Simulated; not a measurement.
WN(NMe2)3 (C6H18N4W). Total charge 0; singlet. Geometry PBE-D4/def2-SVP.

Cartesian coordinates in Å:
```
W -0.240 -0.543 0.298
N -0.852 -1.920 1.061
N -1.089 0.971 1.259
C -0.792 2.337 0.860
C -2.020 0.909 2.374
H -1.712 2.883 0.541
H -0.081 2.369 0.006
H -0.331 2.921 1.693
H -2.222 -0.143 2.645
H -1.613 1.436 3.271
H -2.989 1.402 2.119
N -0.817 -0.723 -1.593
C -0.453 0.301 -2.558
C -1.600 -1.794 -2.188
H 0.156 -0.119 -3.395
H 0.149 1.110 -2.091
H -1.354 0.781 -3.011
H -1.855 -2.550 -1.424
H -2.548 -1.403 -2.631
H -1.037 -2.296 -3.012
N 1.723 -0.664 0.560
C 2.467 -1.701 1.255
C 2.588 0.374 0.023
H 3.199 -2.200 0.574
H 1.775 -2.468 1.649
H 3.050 -1.277 2.107
H 2.006 1.161 -0.504
H 3.173 0.882 0.827
H 3.321 -0.039 -0.712
```

In the def2 sets W takes a core potential; there is no spin–orbit coupling. Single mean-field runs in def2-TZVP are fitted with def2-universal-jkfit. The restricted singlet is unstable towards broken spin symmetry in Hartree–Fock (as tested in another run); at PBE-D4/def2-SVP, PBE-D4/def2-TZVP, BLYP-D4/def2-TZVP, r2SCAN-D4/def2-TZVP and others this wasn't settled.

(1) Estimate the orbital energies around the gap (eV) with PBE-D4/def2-SVP, PBE-D4/def2-TZVP, BLYP-D4/def2-TZVP, r2SCAN-D4/def2-TZVP, PBE0-D4/def2-SVP.

Results:

(1) 
| orbital | PBE-D4/def2-SVP | PBE-D4/def2-TZVP | BLYP-D4/def2-TZVP | r2SCAN-D4/def2-TZVP | PBE0-D4/def2-SVP |
| --- | --- | --- | --- | --- | --- |
| HOMO−9 | -8.79 | -8.84 | -8.77 | -9.19 | -10.29 |
| HOMO−8 | -8.41 | -8.47 | -8.37 | -8.78 | -9.91 |
| HOMO−7 | -8.24 | -8.28 | -8.17 | -8.60 | -9.72 |
| HOMO−6 | -8.23 | -8.28 | -8.17 | -8.60 | -9.72 |
| HOMO−5 | -6.50 | -6.53 | -6.37 | -6.77 | -7.87 |
| HOMO−4 | -6.50 | -6.53 | -6.37 | -6.77 | -7.87 |
| HOMO−3 | -6.21 | -6.25 | -6.13 | -6.55 | -7.69 |
| HOMO−2 | -5.54 | -5.67 | -5.55 | -5.90 | -6.84 |
| HOMO−1 | -5.54 | -5.67 | -5.55 | -5.89 | -6.83 |
| HOMO | -4.71 | -4.80 | -4.70 | -5.01 | -5.91 |
| LUMO | -0.93 | -1.04 | -0.93 | -0.91 | -0.15 |
| LUMO+1 | -0.92 | -1.04 | -0.93 | -0.90 | -0.15 |
| LUMO+2 | -0.31 | -0.59 | -0.51 | -0.20 | 0.47 |
| LUMO+3 | 0.38 | 0.22 | 0.31 | 0.46 | 1.28 |
| LUMO+4 | 0.38 | 0.22 | 0.31 | 0.46 | 1.28 |
| LUMO+5 | 0.75 | 0.41 | 0.49 | 0.78 | 1.53 |

Wall time of the runs with 29 atoms in the input: PBE-D4/def2-SVP single point, 1.9 s; PBE0-D4/def2-SVP single point, 2.1 s; PBE-D4/def2-TZVP single point, 2.3 s; BLYP-D4/def2-TZVP single point, 2.6 s; r2SCAN-D4/def2-TZVP single point, 4 s. They ran on one NVIDIA H100 GPU, with 2 threads of AMD EPYC 7R13. Launch command: `dft run in.yaml --threads 2 --pin off --events-out ev --progress --plain --max-ram 20480MiB --backend cuda --devices 0, --max-vram 18GiB`. Each time covers all that its run computed. The hosts and some GPUs were shared with other jobs. The program was a development build.
